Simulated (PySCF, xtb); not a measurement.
imidazole cation (C₃H₄N₂), SMILES c1c[nH]cn1 (connectivity only; charge and spin as stated), charge +1, multiplicity 2.

Harmonic wavenumbers (cm⁻¹) from GFN2-xTB in xtb 6.7.1 at its own minimum, in rising order: 491, 529, 700, 742, 786, 807, 825, 869, 998, 1030, 1055, 1122, 1220, 1282, 1331, 1378, 1428, 3119, 3123, 3135, 3362.

Q: What does PBE-D3(BJ)/def2-SVP (PySCF 2.14.0) give at its own minimum? (The exact figures need the calculation; the answer reports its results.)

A: 397, 518, 666, 733, 813, 843, 890, 890, 940, 1018, 1095, 1202, 1236, 1243, 1393, 1408, 1507, 3167, 3173, 3185, 3474. Paired by order, the mean absolute difference is 46 cm⁻¹ and the zero-point energies are 41.9 and 42.6 kcal/mol.
